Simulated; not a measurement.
Trial structure: Trigermane (intended: SMILES [GeH3][GeH2][GeH3]), all coordinates scaled by 1.25.

```xyz
11

Ge     2.3860     0.8828    -0.0075
Ge     0.2050    -1.1393    -0.1477
Ge    -2.5491    -0.0585     0.1336
H      4.1195     0.1835    -0.1707
H      2.2550     2.1895    -1.3523
H      2.4021     1.8486     1.6040
H      0.5170    -2.4986     1.1274
H      0.3534    -2.0830    -1.7794
H     -3.0081     1.0949    -1.2708
H     -2.7947     0.9524     1.6989
H     -3.8860    -1.3723     0.1645
```
Charge 0, spin multiplicity 1.

Method: B3LYP (VWN5)/def2-TZVP, restricted as run.

After 14 energy evaluations the energy has fallen by 139.5 kcal/mol and the intended bonds are there. Against the start: Newly counted as bonds: Ge1–Ge2 (2.98 → 2.45 Å), Ge1–H4 (1.88 → 1.54 Å), Ge1–H5 (1.88 → 1.54 Å), Ge1–H6 (1.88 → 1.54 Å), Ge2–Ge3 (2.97 → 2.45 Å), Ge2–H7 (1.89 → 1.54 Å), Ge2–H8 (1.89 → 1.54 Å), Ge3–H9 (1.87 → 1.54 Å), and likewise Ge3–H10 and Ge3–H11. The end point (C2v): minimum.

Final geometry:
```xyz
11

Ge     1.9316     0.7476    -0.0195
Ge     0.1811    -0.9592    -0.1134
Ge    -2.0684    -0.0223     0.1053
H      3.3255     0.1096    -0.1723
H      1.7381     1.7758    -1.1501
H      1.8801     1.4926     1.3277
H      0.4143    -1.9875     1.0146
H      0.2854    -1.7189    -1.4535
H     -2.3433     0.9805    -1.0312
H     -2.2120     0.7167     1.4492
H     -3.1323    -1.1349     0.0433
```

Bonds are judged by distance (1.2 times the sum of covalent radii, 1.32 for bridging hydrogen, 1.5 where pieces are held stiffly; atoms across a flat four-ring of two O, N, S or halogen bridges, and doubly bridged s-block atoms, are not joined).
